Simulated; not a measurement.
Bonds to the group Y in Y-Bi(OH)2. Isolated molecules, 0 K electronic values unless said otherwise. Each species was relaxed from one start; no search for lower structures was made at this level. In the def2 sets, heavy atoms carry core potentials. Strings in code marks are SMILES.

Calculation: B3LYP-D3(BJ)/def2-TZVP // PBE0-D3(BJ)/def2-SVP. All candidates: neutral, multiplicity 1. B3LYP has the VWN-RPA correlation part, as in Gaussian.

```
Property                                  Result
--------------------------------------  --------
LUMO                                    -1.13 eV
vertical ionisation energy (Delta-SCF)   8.35 eV
HOMO–LUMO gap                            5.30 eV
```

Question: Name which member has these values.
A) `[OH][Bi]([OH])[C](F)(F)F` (H–O–Bi–O torsion 59°, O–Bi–O–H torsion -57°)
B) `C=[CH][Bi]([OH])[OH]`
C) `CCC[CH2][Bi]([OH])[OH]`
D) `C[C](C)(C)[Bi]([OH])[OH]`

Answer: D, `C[C](C)(C)[Bi]([OH])[OH]`. The others give `[OH][Bi]([OH])[C](F)(F)F` (H–O–Bi–O torsion 59°, O–Bi–O–H torsion -57°): -1.82 eV, 10.29 eV, 6.25 eV; `CCC[CH2][Bi]([OH])[OH]`: -1.02 eV, 8.97 eV, 5.99 eV; `C=[CH][Bi]([OH])[OH]`: -1.48 eV, 9.40 eV, 5.80 eV
